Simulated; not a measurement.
A structure relaxed at PBE0-D4/def2-SVP, charge 0, singlet:

```tsv
atom	x (Å)	y (Å)	z (Å)
In1	-0.1023	0.8800	-0.9112
H2	1.2545	1.9195	-1.1309
H3	-1.5601	0.8791	-1.8300
C4	0.0662	-0.6487	0.7006
F5	0.8093	-0.2388	1.7428
F6	0.6539	-1.7657	0.2253
F7	-1.1215	-1.0253	1.2033
```

Give its formula, name or SMILES and point group.

InH2(CF3) (CH2F3In). Point group Cs (tolerance 0.1 Å).

Summarise the bond lengths by kind (pairs closer than 1.2 times the sum of covalent radii, bridged metal pairs left out).

3 × C–F 1.34 to 1.35 Å; 1 × C–In 2.23 Å; 2 × H–In 1.72 Å.

In the def2 sets In takes a core potential; there is no spin–orbit coupling.

Timing: the PBE0-D4/def2-SVP relaxation behind this (7 atoms in its input) took 6.5 s on 4 threads of Arm Neoverse V2. The host was shared, so the time is rough. The program was a development build.
